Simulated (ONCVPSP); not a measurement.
## LDA (Perdew-Wang 92) ONCV dataset for aluminium, scalar-relativistic all-electron reference.

ONCVPSP 4.0.1 input, shortened (lines: element, Z, core and valence counts, functional; n l f; lmax; l rc ep ncon nbas qcut; lloc lpopt rc5 dvloc0; l nproj debl; icmod fcfact rcfact), LDA (Perdew-Wang 92), scalar-relativistic:

```
  Al 13.00    1    4  -001012      upf
    1    0    2.00
    2    0    2.00
    2    1    6.00
    3    0    2.00
    3    1    1.00
    1
    0    1.00    0.00    4    8    9.70
    1    1.35    0.00    3    7   12.80
    4    5    0.75   -1.00
    0    2    1.10
    1    2    3.70
    1    0.35    0.00
```

(1) Estimate the cutoffs (Ha) at which the residual kinetic energy of the hardest occupied pseudo-wave falls to 1 and 0.1 mHa per electron.

(2) What does a ghost test show?

(3) Which valence shell sets the plane-wave cutoff?

## Answers

(1) 54 Ha and 62 Ha.

(2) No bound ghost flagged; no localised positive-energy state flagged.

(3) 2p: 54 Ha for 1 mHa per electron, against 46 Ha for 3p.

Its largest configuration-test error is -0.7 meV (2s2 2p6 3s1 3p0). 1 of 4 tests not solved or not reliable.

Cost: the ONCVPSP run behind this needed 2.5 s (wall time) on one thread (processor not recorded).
